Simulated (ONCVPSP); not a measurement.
## Pseudopotential generation for Xe: ONCV, PBE, scalar-relativistic.

The input file (ONCVPSP 4.0.1):

```
# ATOM AND REFERENCE CONFIGURATION
# atsym  z   nc   nv     iexc    psfile
  Xe 54.00    9    2        4      upf
#
#   n    l    f
    1    0    2.00
    2    0    2.00
    2    1    6.00
    3    0    2.00
    3    1    6.00
    3    2   10.00
    4    0    2.00
    4    1    6.00
    4    2   10.00
    5    0    2.00
    5    1    5.75
#
# PSEUDOPOTENTIAL AND OPTIMIZATION
# lmax
    1
#
#   l,   rc,      ep,       ncon, nbas, qcut
    0    1.70    0.00    4    8    3.30
    1    1.85    0.00    3    8    5.20
#
# LOCAL POTENTIAL
# lloc, lpopt,  rc(5),   dvloc0
    4    3    1.55    0.00
#
# VANDERBILT-KLEINMAN-BYLANDER PROJECTORs
# l, nproj, debl
    0    3    2.80
    1    2    2.40
#
# MODEL CORE CHARGE
# icmod, fcfact, rcfact
    3    2.00    1.55
#
# LOG DERIVATIVE ANALYSIS
# epsh1, epsh2, depsh
   -2.00    5.00    0.02
#
# OUTPUT GRID
# rlmax, drl
    6.00    0.01
#
# TEST CONFIGURATIONS
# ncnf
    4
# nvcnf
#   n    l    f
    2
    5    0    2.00
    5    1    6.00
#
    2
    5    0    2.00
    5    1    5.00
#
    2
    5    0    2.00
    5    1    4.00
#
    2
    5    0    2.00
    5    1    2.00
#
```

Command:

```bash
oncvpsp.x < Xe.dat > Xe.out
```

Output (shortened: citation, most of the input echo, consistency checks and plot data are left out):

```
ONCVPSP  (Optimized Norm-Conservinng Vanderbilt PSeudopotential)
scalar-relativistic version 4.0.1

#   n    l    f        energy (Ha)
    1    0    2.00    -1.2632889E+03
    2    0    2.00    -1.9667987E+02
    2    1    6.00    -1.7648182E+02
    3    0    2.00    -4.0299033E+01
    3    1    6.00    -3.3776627E+01
    3    2   10.00    -2.4107583E+01
    4    0    2.00    -7.3441487E+00
    4    1    6.00    -5.2791689E+00
    4    2   10.00    -2.2698064E+00
    5    0    2.00    -8.0768250E-01
    5    1    5.75    -3.7980934E-01

Reference configufation results
  iterations    24
  all-electron total energy (Ha)   -7.44721596D+03

Begin loop to  construct optimized pseudo wave functions
and semi-local pseudopoentials for all angular momenta

   Wellstate for l =  0  n =  7
     eigenvalue =   1.9923
     asymptotic potential =   2.4923
     half-point radius =  3.6984

   Wellstate for l =  0  n =  8
     eigenvalue =   4.7923
     asymptotic potential =   5.2923
     half-point radius =  3.3810

Calculating optimized projector #   1

 for l=   0

    Fraction of norm inside rc  0.442699
    Optimizing pswf for qcut=   3.31 a_B^-1,  ecut=   5.48 Ha
    Residual kinetic energy error=  2.14D-02 Ha

    Energy error per electron        Cutoff
         Ha          eV             Ha
         0.01000     0.27211        7.40
         0.00100     0.02721       46.56
         0.00010     0.00272       59.19
         0.00001     0.00027       71.72

Calculating optimized projector #   2

 for l=   0

    Fraction of norm inside rc  0.087087
    Optimizing pswf for qcut=   3.31 a_B^-1,  ecut=   5.48 Ha
    Residual kinetic energy error=  7.37D-02 Ha

    Energy error per electron        Cutoff
         Ha          eV             Ha
         0.01000     0.27211        8.78
         0.00100     0.02721       29.32
         0.00010     0.00272       60.19
         0.00001     0.00027       86.07

Calculating optimized projector #   3

 for l=   0

    Fraction of norm inside rc  0.066997
    Optimizing pswf for qcut=   3.31 a_B^-1,  ecut=   5.48 Ha
    Residual kinetic energy error=  3.38D-01 Ha

    Energy error per electron        Cutoff
         Ha          eV             Ha
         0.01000     0.27211       20.92
         0.00100     0.02721       88.56
         0.00010     0.00272      105.21
         0.00001     0.00027      117.18

   Wellstate for l =  1  n =  7
     eigenvalue =   2.0202
     asymptotic potential =   2.5202
     half-point radius =  4.0093

Calculating optimized projector #   1

 for l=   1

    Fraction of norm inside rc  0.333121
    Optimizing pswf for qcut=   5.21 a_B^-1,  ecut=  13.56 Ha
    Residual kinetic energy error=  2.75D-05 Ha

    Energy error per electron        Cutoff
         Ha          eV             Ha
         0.01000     0.27211        6.46
         0.00100     0.02721        9.95
         0.00010     0.00272       12.26
         0.00001     0.00027       19.91

Calculating optimized projector #   2

 for l=   1

    Fraction of norm inside rc  0.105041
    Optimizing pswf for qcut=   5.21 a_B^-1,  ecut=  13.56 Ha
    Residual kinetic energy error=  1.62D-04 Ha

    Energy error per electron        Cutoff
         Ha          eV             Ha
         0.01000     0.27211        8.40
         0.00100     0.02721       11.29
         0.00010     0.00272       15.11
         0.00001     0.00027       82.40

Construct Vanderbilt / Kleinmman-Bylander projectors

B matrix Hermiticity error, ll=   0
   1   2   -2.6073E-04
   1   3    4.8474E-04
   2   3    1.7024E-04

  Orthonormal projector coefficients  6.1092E+01  7.3862E+00  1.7205E+00

B matrix Hermiticity error, ll=   1
   1   2   -1.7862E-04

  Orthonormal projector coefficients  5.2842E+00  6.4745E-01

Model core correction analysis
  based on d2Exc/dn_idn_j

d2excae - all-electron derivatives

   -2.406448D-02   -1.980458D-02
   -1.980454D-02   -2.025401D-02

d2excps - pseudofunction derivatives with no core correction

   -3.116130D-02   -2.314534D-02
   -2.314651D-02   -2.173451D-02

rms 2nd derivative error    4.326841E-03

rmatch, rhocmatch    1.4195    1.7295

Teter function model core charge with specified parameters

d2excps - pseudofunction derivatives with core correction

   -2.392514D-02   -1.925512D-02
   -1.925519D-02   -1.937308D-02

rms 2nd derivative error    5.914255E-04

Pseudoatom total energy  -15.664858

Diagnostic tests using Vanderbilt-Kleinman-Bylander pseudopotentials
  1 or more projectors used as specified by nproj input data

   l    rcore       rmatch      e in        delta e   norm test  slope test

   0   1.7087682   1.7606501  -0.8076825  -0.0000056   1.0000733   1.0001045
   0   1.7087682   1.7606501   1.9923175   0.0000014   1.0003461   1.0003461
   0   1.7087682   1.7606501   4.7923175   0.0001363   1.0004460   1.0004460

   1   1.8580393   1.9144534  -0.3798093   0.0000067   1.0000374   1.0014125
   1   1.8580393   1.9144534   2.0201907   0.0000333   1.0003790   1.0003790

 Testing for bound ghosts
   n   l    E NL Schr. Eq   E Basis Diag.   E Cutoff

   1   0       -0.807688       -0.806466    118.95

   2   1       -0.379803       -0.375077     87.15

 Testing for highly-localized positive-energy ghosts
       l    <radius>/rc     E Basis Diag.   E Cutoff

       0        0.301752        6.895903    118.95  WARNING - GHOST(+)

       0        0.546666       68.277797    118.95  WARNING - GHOST(+)

       0        0.561510      130.210024    118.95  WARNING - GHOST(+)

       1        0.890416        5.805075     87.15  WARNING - GHOST(+)

Test configuration 0

   n   l     f        eae           eps        diff
   1   0  2.0000-1263.28893408
   2   0  2.0000 -196.67986990
   2   1  6.0000 -176.48182006
   3   0  2.0000  -40.29903301
   3   1  6.0000  -33.77662725
   3   2 10.0000  -24.10758272
   4   0  2.0000   -7.34414866
   4   1  6.0000   -5.27916887
   4   2 10.0000   -2.26980639
   5   0  2.0000   -0.80768250   -0.80768809   -5.59D-06
   5   1  5.7500   -0.37980934   -0.37980260    6.74D-06

    Total energies and differences
      AE_ref= -7.44721596D+03  AE_tst= -7.44721596D+03  dif=  0.00D+00
      PS_ref= -1.56648581D+01  PS_tst= -1.56648581D+01  dif= -7.11D-15
      PSP excitation error=  7.11D-15

Test configuration 1

   n   l     f        eae           eps        diff
   1   0  2.0000-1263.20032628
   2   0  2.0000 -196.59158698
   2   1  6.0000 -176.39349692
   3   0  2.0000  -40.21094155
   3   1  6.0000  -33.68853205
   3   2 10.0000  -24.01948166
   4   0  2.0000   -7.25643401
   4   1  6.0000   -5.19149553
   4   2 10.0000   -2.18230313
   5   0  2.0000   -0.72550879   -0.72542678    8.20D-05
   5   1  6.0000   -0.30261263   -0.30251899    9.36D-05

    Total energies and differences
      AE_ref= -7.44721596D+03  AE_tst= -7.44730119D+03  dif= -8.52D-02
      PS_ref= -1.56648581D+01  PS_tst= -1.57500956D+01  dif= -8.52D-02
      PSP excitation error=  1.23D-05

Test configuration 2

   n   l     f        eae           eps        diff
   1   0  2.0000-1263.57532693
   2   0  2.0000 -196.96478834
   2   1  6.0000 -176.76691499
   3   0  2.0000  -40.58307453
   3   1  6.0000  -34.06068486
   3   2 10.0000  -24.39167082
   4   0  2.0000   -7.62642639
   4   1  6.0000   -5.56124080
   4   2 10.0000   -2.55108372
   5   0  2.0000   -1.06859458   -1.06913941   -5.45D-04
   5   1  5.0000   -0.62504016   -0.62555420   -5.14D-04

    Total energies and differences
      AE_ref= -7.44721596D+03  AE_tst= -7.44684046D+03  dif=  3.76D-01
      PS_ref= -1.56648581D+01  PS_tst= -1.52890758D+01  dif=  3.76D-01
      PSP excitation error= -2.74D-04

Test configuration 3

   n   l     f        eae           eps        diff
   1   0  2.0000-1263.99950979
   2   0  2.0000 -197.38573030
   2   1  6.0000 -177.18823350
   3   0  2.0000  -41.00206622
   3   1  6.0000  -34.47971019
   3   2 10.0000  -24.81077186
   4   0  2.0000   -8.04142571
   4   1  6.0000   -5.97574968
   4   2 10.0000   -2.96380537
   5   0  2.0000   -1.44434560   -1.44641500   -2.07D-03
   5   1  4.0000   -0.97869647   -0.98069016   -1.99D-03

    Total energies and differences
      AE_ref= -7.44721596D+03  AE_tst= -7.44604112D+03  dif=  1.17D+00
      PS_ref= -1.56648581D+01  PS_tst= -1.44883381D+01  dif=  1.18D+00
      PSP excitation error= -1.68D-03

Test configuration 4

   n   l     f        eae           eps        diff
   1   0  2.0000-1264.97148383
   2   0  2.0000 -198.34628778
   2   1  6.0000 -178.15008732
   3   0  2.0000  -41.95563522
   3   1  6.0000  -35.43339333
   3   2 10.0000  -25.76475380
   4   0  2.0000   -8.98052618
   4   1  6.0000   -6.91298481
   4   2 10.0000   -3.89464275
   5   0  2.0000   -2.26906581   -2.27774172   -8.68D-03
   5   1  2.0000   -1.75684134   -1.76539695   -8.56D-03

    Total energies and differences
      AE_ref= -7.44721596D+03  AE_tst= -7.44332024D+03  dif=  3.90D+00
      PS_ref= -1.56648581D+01  PS_tst= -1.17569975D+01  dif=  3.91D+00
      PSP excitation error= -1.21D-02
```

The run took about 2.6 s on one core of a shared server CPU.
